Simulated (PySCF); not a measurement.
# Unknown compound

The spectra below were simulated for a compound C6H15BO3.

1H NMR (500 MHz, computed): δ 3.97 (q, 6H), 1.15 (t, 9H).

13C{1H} NMR (computed): δ 62.6 (CH2, 3C), 19.1 (CH3, 3C).

[PySCF 2.14.0 with density-fitted response routines: structure optimised with PBE0-D3(BJ)/def2-SVP; PBE/pcSseg-1 with gauge-including orbitals; one computed conformer; rapidly exchanging positions averaged; no relativistic terms; gas phase]

Shifts are taken against calculated references (same method and geometry level): 1H (σ = 31.20 ppm) and 13C (σ = 180.03 ppm) vs TMS.

Problem. Deduce the structure.

Solution. 
2 carbon signals for 6 carbons: some carbons are equivalent by symmetry or fast rotation. Carbon types of the structure: 3 × CH2, 3 × CH3, which accounts for all hydrogens. δC 62.6: sp3 CH2 bonded to O; the inductive effect lowers its shielding. δC 19.1: methyl carbon; a saturated carbon with 1 carbon neighbour and no heteroatom attached. δH 3.97: hydrogen on an sp3 CH2 bonded to O; its carbon carries O, which withdraws density. δH 1.15: hydrogen on a methyl carbon.

Structure: triethyl borate (SMILES CCOB(OCC)OCC).

The shifts were computed for this structure.

Shifts are as computed. Against solution values, carbons near 30 ppm lie about +2 ppm off and those near 130 ppm about +2 ppm. Of 1211 compounds with measured shifts, 218 miss one by over three times the rms of a fit or turn the order of signals round; such compounds aren't used in these exercises. No couplings were computed; multiplicities are counted from neighbouring protons, with m where these are inequivalent, close in shift, in a saturated or five-membered ring or joined by F or P, and br s for small geminal =CH2 splittings.

Timing: the PBE/pcSseg-1 NMR shielding run behind this (25 atoms in its input) took 58 s of wall time on one thread of AMD EPYC 9R45, with a peak memory of 1 GiB. The host was shared with other jobs.
